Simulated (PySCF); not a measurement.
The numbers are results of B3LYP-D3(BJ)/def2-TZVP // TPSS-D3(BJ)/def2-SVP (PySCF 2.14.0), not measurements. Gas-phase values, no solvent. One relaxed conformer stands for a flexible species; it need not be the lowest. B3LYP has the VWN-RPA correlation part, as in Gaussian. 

Reference species: [Zn(Cl)2] (neutral, multiplicity 1).

The HOMO–LUMO gap comes out as 6.74 eV. The charge on the central atom (Mulliken) is 0.60 e and the charge on the central atom (meta-Löwdin) is 1.23 e.

Changed species: [Zn(Cl)(OH)] (1 of 2 Cl replaced by OH; the reference has 0 of 2 Cl replaced by OH).

**Question.** What does the change do to the HOMO–LUMO gap, charge on the central atom (Mulliken) and charge on the central atom (meta-Löwdin)?

**Answer.** the HOMO–LUMO gap falls by 0.20 eV, to 6.54 eV; the charge on the central atom (Mulliken) increases by 0.02 e, to 0.62 e; the charge on the central atom (meta-Löwdin) goes up by 0.03 e, to 1.26 e.
